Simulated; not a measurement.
Reaction (redistribution): `ClB1CO[SiH2]1` + `F[SiH2][AlH][NH][SiH3]` → `F[SiH2]B1CO[SiH2]1` + `[SiH3][NH][AlH][Cl]`

Gas-phase electronic energies from the program, PBE0-D4/def2-TZVP geometries. CCSD(T)/CBS is the MP2 limit (def2-TZVPP, def2-QZVPP) plus CCSD(T) − MP2 in def2-TZVPP, frozen cores. DFT in def2-TZVPP. B3LYP here is the variant with VWN-RPA as its local correlation; programs differ in this. One conformer a species, not always the lowest.

```tsv
level	ΔE (kcal/mol)	difference from CCSD(T)/CBS
PBE-D4	-12.4	3.9
r2SCAN-D4	-16.0	0.3
PBE0-D4	-14.1	2.2
B3LYP-D4	-15.2	1.1
ωB97X-V	-15.7	0.6
ωB97M-V	-16.4	-0.1
B2PLYP	-15.8	0.5
PBE	-12.6	3.7
r2SCAN	-16.0	0.3
PBE0	-14.3	2.0
B3LYP	-15.5	0.8
HF/def2-TZVPP	-19.3	-3.0
MP2/def2-TZVPP	-16.2	0.1
SCS-MP2/def2-TZVPP	-16.2	0.1
CCSD/def2-TZVPP	-16.3	0.0
CCSD(T)/def2-TZVPP	-15.4	0.9
HF/def2-QZVPP	-19.4	-3.1
MP2/def2-QZVPP	-16.7	-0.4
SCS-MP2/def2-QZVPP	-16.8	-0.5
HF/CBS(def2)	-19.4	-3.1
MP2/CBS(def2)	-17.0	-0.7
CCSD/CBS(def2)	-17.1	-0.8
CCSD(T)/CBS	-16.3	0
```

Largest T1 diagnostic among the species: 0.013.

From PBE to PBE0 (25 % exact exchange), in def2-TZVPP and without D4, ΔE moves by −1.7 kcal/mol. In def2-TZVPP, CCSD(T) changes the Hartree–Fock value by +3.8 kcal/mol (the triples alone add +0.8 kcal/mol) and MP2 changes it by +3.1 kcal/mol.

CCSD(T)/CBS has its own doubt, a few kJ/mol and more with outer-core shells, so smaller differences from it don't rank the levels.

Wall-clock times of runs on species here (9 to 12 atoms): PBE-D4/def2-TZVPP single point (4 runs), 2.4 to 4.1 s each; B3LYP-D4/def2-TZVPP single point (4 runs), 4.4 to 8.5 s each; MP2/def2-QZVPP single point (4 runs), 20 to 30 s each; PBE0-D4/def2-TZVP vibrational analysis (2 runs), 3.2 to 3.5 min each. They ran on 2 to 4 threads of Arm Neoverse V1 or Arm Neoverse V2. The hosts were shared, and the program was a development build.
